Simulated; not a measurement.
Reactions of H4SSiTe (`S[SiH2][TeH]`).

Computed with an electronic-structure code on PBE0-D4/def2-TZVP structures; ΔE is electronic, products minus reactants. CBS: MP2 limit from def2 TZ/QZ plus the TZ coupled-cluster correction, frozen cores. This one scheme is used for every species. DFT in def2-TZVPP. Elements past krypton have def2 core potentials. For Ga, Ge, Se, Sn, Te outer-core shells are correlated without core-valence functions, which leaves a few kJ/mol of doubt a bond. Scalar relativity is left out up to krypton. Each species was taken in one conformer, which may not be the lowest.

| reaction | CCSD(T)/CBS(def2) (kJ/mol) |
| --- | --- |
| `S[SiH2][TeH]` + `BNC` → `BN(C)[SiH2]S` + H₂Te | 25 |
| `S[SiH2][TeH]` + `OC(F)CF` → `OC(F)[SiH2]S` + `FC[TeH]` | 109 |
| `S[SiH2][TeH]` + SiH₄ → `[SiH3][TeH]` + `[SiH3]S` | 6 |
| `S[SiH2][TeH]` + `[Cl][Ga]([Cl])[SeH]` → `[SeH][SiH2][TeH]` + `[SH][Ga]([Cl])[Cl]` | 10 |
| `S[SiH2][TeH]` + `CS[SiH2][SiH2]N` → `CS[SiH2][SiH2]S` + `N[SiH2][TeH]` | ? |
| `S[SiH2][TeH]` + `O[B](F)[GeH3]` → `OB(F)[SiH2]S` + `[GeH3][TeH]` | ? |
| `S[SiH2][TeH]` + `C[CH2][SnH3]` → `CC[SiH2][TeH]` + `[SH][SnH3]` | -23 |
| `S[SiH2][TeH]` + `CC([SiH3])CCl` → `CC([SiH3])[TeH]` + `S[SiH2]CCl` | 60 |
| `S[SiH2][TeH]` + `BC=O` → `O=CB[TeH]` + `[SiH3]S` | ? |
| `S[SiH2][TeH]` + CH₄ → `C[SiH2][TeH]` + H₂S | 61 |

Task: Fill in the missing values. (Estimate.)

Result: the program gave: `S[SiH2][TeH]` + `CS[SiH2][SiH2]N` → `CS[SiH2][SiH2]S` + `N[SiH2][TeH]`: -12.8 kJ/mol; `S[SiH2][TeH]` + `O[B](F)[GeH3]` → `OB(F)[SiH2]S` + `[GeH3][TeH]`: +9.4 kJ/mol; `S[SiH2][TeH]` + `BC=O` → `O=CB[TeH]` + `[SiH3]S`: -21.5 kJ/mol.

Largest T1 diagnostic: 0.021, for `BC=O`.

Wall times of runs on species here (3 to 14 atoms): PBE0-D4/def2-TZVPP single point (30 runs), 0.25 to 10 s each on 2 to 4 threads, plus one NVIDIA H100 GPU for one of the runs; CCSD(T)/def2-TZVPP single point (30 runs), 0.3 s to 15 min each on 2 to 4 threads, plus one NVIDIA H100 GPU for one of the runs. They ran on various AMD EPYC, Arm Neoverse and Intel Xeon processors (where recorded). Some hosts and some GPUs were shared with other jobs. The program was a development build.
